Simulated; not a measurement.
Isoelectronic series with 8 electrons, all held in the configuration [He] 2s2 2p4, which need not be the ground one along the series. All-electron calculation, scalar-relativistic Kohn-Sham, BLYP, spin-polarised, spherical densities, point nucleus; open shells are filled with parallel spins first (spin-orbit coupling, left out, can overturn this in heavy ions). Program: a radial shooting solver on a logarithmic mesh with Libxc functionals. Total energies (hartree) and mean radii <r> (bohr):

O: E (hartree) -75.13539; 2p down 1.343; 2p up 1.229
S8+: E (hartree) -366.62435; 2p down 0.4074; 2p up 0.4029
Cr16+: E (hartree) -886.19554; 2p down 0.2448; 2p up 0.2434
Ge24+: E (hartree) -1638.94236; 2p down 0.1747; 2p up 0.1740
Zr32+: E (hartree) -2632.62390; 2p down 0.1355; 2p up 0.1350
Cd40+: E (hartree) -3877.97446; 2p down 0.1102; 2p up 0.1100
Ba48+: E (hartree) -5389.3235; 2p down 0.09262; 2p up 0.09242
Gd56+: E (hartree) -7185.5470; 2p down 0.07957; 2p up 0.07942
Hf64+: E (hartree) -9291.5328; 2p down 0.06948; 2p up 0.06936
Hg72+: E (hartree) -11740.5031; 2p down 0.06142; 2p up 0.06133
Ra80+: E (hartree) -14577.8696; 2p down 0.05482; 2p up 0.05475
Cm88+: E (hartree) -17868.0531; 2p down 0.04930; 2p up 0.04924
Rf96+: E (hartree) -21707.6436; 2p down 0.04460; 2p up 0.04455

Run times: 13 timed runs behind this took 0.12 to 0.14 s of wall time each (median 0.13 s), on one thread (processor not recorded).
